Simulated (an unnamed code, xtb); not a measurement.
GeH4InP: which of two structures lies lower

Structure X: a singlet given by its coordinates. Structure Y: a singlet given by its coordinates. Both are isolated molecules in the gas phase, relaxed with PBE0-D3(BJ)/def2-SVP.

X (Å):

```xyz
7

Ge    1.4512   -1.8364    0.3952
In   -0.4590    0.5046   -1.0862
P    -0.2819   -0.6342    1.3366
H     1.0709   -3.3261    0.3178
H     2.7856   -1.6638    1.1423
H     1.7289   -1.4020   -1.0899
H     0.5787    0.4646    1.6808
```

Close contacts (Å): Ge1–In2 3.37, Ge1–P3 2.31, In2–P3 2.68, Ge1–H4 1.54, Ge1–H5 1.54, Ge1–H6 1.57, P3–H7 1.44.

Y (Å):

```yaml
atoms:
  - { symbol: Ge, position_ang: [-0.9563, -0.6601, 0.7355] }
  - { symbol: In, position_ang: [-0.9803, -0.9542, -2.3591] }
  - { symbol: P, position_ang: [-0.3246, 1.2334, -0.6640] }
  - { symbol: H, position_ang: [-2.1781, -0.9060, -0.3550] }
  - { symbol: H, position_ang: [-0.0559, -1.5788, -0.3075] }
  - { symbol: H, position_ang: [-1.1413, 2.2720, -0.1461] }
  - { symbol: H, position_ang: [0.9194, 1.6184, -0.1000] }
```

Close contacts (Å): Ge1–In2 3.11, Ge1–P3 2.44, In2–P3 2.84, Ge1–H4 1.66, Ge1–H5 1.66, In2–H4 2.34, In2–H5 2.34, P3–H6 1.42, P3–H7 1.42.

Task: Which of the two would you expect CCSD(T)/def2-TZVP electronic energies to favour?

Result: Structure X; the calculation gives E(Y) − E(X) = +8.5 kcal/mol.

The same difference at several levels:

```json
{"level": "PBE0-D3(BJ)/def2-SVP", "geometry": "PBE0-D3(BJ)/def2-SVP", "E(Y) − E(X) (kcal/mol)": "+4.5", "departure from the last row (kcal/mol)": "−4.0", "job, with rough time for the two": "optimisation, 43 s"}
{"level": "HF/def2-TZVP", "geometry": "PBE0-D3(BJ)/def2-SVP", "E(Y) − E(X) (kcal/mol)": "+12.7", "departure from the last row (kcal/mol)": "+4.2", "job, with rough time for the two": "part of the CCSD(T) run"}
{"level": "MP2/def2-TZVP", "geometry": "PBE0-D3(BJ)/def2-SVP", "E(Y) − E(X) (kcal/mol)": "+9.3", "departure from the last row (kcal/mol)": "+0.8", "job, with rough time for the two": "part of the CCSD(T) run"}
{"level": "CCSD(T)/def2-TZVP", "geometry": "PBE0-D3(BJ)/def2-SVP", "E(Y) − E(X) (kcal/mol)": "+8.5", "departure from the last row (kcal/mol)": "", "job, with rough time for the two": "single point, 2 min"}
```

None of the levels shown reverses the order. The largest departure from CCSD(T)/def2-TZVP is that of HF/def2-TZVP, 4.2 kcal/mol. Levels run at GFN2-xTB geometries aren't shown.

With harmonic frequencies from PBE0-D3(BJ)/def2-SVP (ideal gas, rigid rotor, one conformer each, 200 K, 1 atm): on the last row, ΔE + ΔZPE = +8.1, ΔH = +8.1, ΔG = +8.3 kcal/mol.

The correlated steps freeze 18 core orbitals; the filled d shell of Ge and In is correlated, in a basis made for valence electrons. Atoms past krypton carry core potentials in the def2 sets and no spin–orbit term is included. Mirror images aren't counted in ΔG. Programs: unnamed code; the last row on 2 threads of Arm Neoverse V1 on a shared host.
